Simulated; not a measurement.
Ideal-gas functions of F₂GeH₂, SMILES `[F][GeH2][F]` at 800 K and 1 bar, from a frequency run at PBE0-D4/def2-TZVP.

Molar mass 112.62 g/mol, point group C2v (symmetry number 2), electronic degeneracy 1, moments of inertia 33.548, 74.589, 101.132 u Å². Harmonic wavenumbers (cm⁻¹, unscaled): 239, 590, 637, 722, 727, 809, 856, 2207, 2224.

Use S(trans) = R[1.5 ln M + 2.5 ln T − 1.1517]; rotational temperatures θ = 24.2544 K / I; S(rot) = R[ln(√π/σ · √(T³/θAθBθC)) + 1.5]; for each mode x = 1.438777 ν̃/T, S = R[x/(eˣ − 1) − ln(1 − e⁻ˣ)] and H = RT x/(eˣ − 1); 1 cm⁻¹ = 0.0119627 kJ/mol; R = 8.31446 J/(mol·K).

Q: By hand: the entropy, in J/(mol·K).

A: Translation 188.3. Rotation: θ = 0.723, 0.3252, 0.2398 K, giving 106.8. Vibration, mode by mode: 15.40, 8.20, 7.62, 6.70, 6.65, 5.89, 5.50, 0.79, 0.77, in all 57.5. Electronic 0.0. Sum 352.6 J/(mol·K).

Q: By hand: H − E and G − E in kJ/mol, counted from the electronic energy.

A: Zero-point energy ½ × 9011 × 0.0119627 = 53.9; thermal vibration 25.8; translation, rotation and pV give 4 RT = 26.6. H − E = 106.3 kJ/mol, and G − E = 106.3 − 800 × 352.6/1000 = -175.8 kJ/mol.

Vibration gives 16 % of the entropy.

Wall-clock times of runs on this molecule (5 atoms): PBE0-D4/def2-TZVP relaxation, 9 s; PBE0-D4/def2-TZVP vibrational analysis, 23 s. They ran on 2 threads (processor not recorded). The program was a development build.
